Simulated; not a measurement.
Species: the xenon ion Xe50+. Configuration: [He] 2s1 3d1 (not the ground configuration). Calculated with a radial shooting solver on a logarithmic mesh with Libxc functionals: Dirac Kohn-Sham, B86b exchange with PBE correlation, spin-unpolarised, spherical densities, finite nucleus; open shells are shared between the two j in proportion to 2j + 1; Fermi nuclear charge, rms radius 4.7859 fm.

Normalised radial functions P(r) = r R(r) (large component), r in bohr:

r	2p1/2
0.002645	0.0655
0.003613	0.1020
0.004936	0.1608
0.006798	0.2586
0.009287	0.4109
0.01269	0.6467
0.01733	0.9964
0.02368	1.4812
0.03261	2.1018
0.04455	2.7291
0.06086	3.1699
0.08315	3.1556
0.1145	2.5167
0.1564	1.4990
0.2137	0.5970
0.292	0.1371
0.4021	0.0139
0.5493	0.0005

2p1/2 (empty): eigenvalue -9458.5 eV, 0 radial nodes, <r> = 0.0893 bohr, 90 % of the charge inside 0.145 bohr.

Time and hardware: the calculation behind this took 0.05 s (wall time) on one thread of AMD EPYC 7R43. The host was shared, so the time is rough.
